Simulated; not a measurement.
Results of a calculation; reference values are marked as such.
Species: Ne+. Configuration: [He] 2s1 2p5 3d1 (not the ground configuration).

Code: a radial shooting solver on a logarithmic mesh with Libxc functionals. Model: non-relativistic Kohn-Sham, LDA (Slater exchange, VWN5 correlation), spin-unpolarised, spherical densities, point nucleus.

Energy parts (eV):
part                     energy
total                 -3406.885
kinetic                3395.263
electron-nucleus      -7962.338
Hartree                1445.719
exchange-correlation   -285.529

Orbitals (lengths in bohr, moments of r in powers of bohr; <r^-3> diverges for s and p1/2):
orbital  occ.  eigenvalue (eV)   <r^-3>     <r^4>     <r>    <r^2>
1s          2        -867.9722        -  0.003008  0.1588  0.03400
2s          1         -70.9585        -     1.318  0.8373   0.8397
2p          5         -48.2360    14.38     1.626  0.8180   0.8487
3d          1          -4.3857  0.03205      1361   4.952    28.49

The highest occupied level is 3d at -4.386 eV. The electron density at the nucleus is 601.4 e/bohr^3. The density falls to 0.001 e/bohr^3 at r = 4.10 bohr. Virial ratio -V/T = 2.00342. Summed over all electrons, <r^2> = 33.65 bohr^2, which gives a Langevin (diamagnetic) susceptibility term of -26.6 x 10^-6 cm^3/mol.

The calculation behind this took 0.05 s of wall time on one thread (processor not recorded).
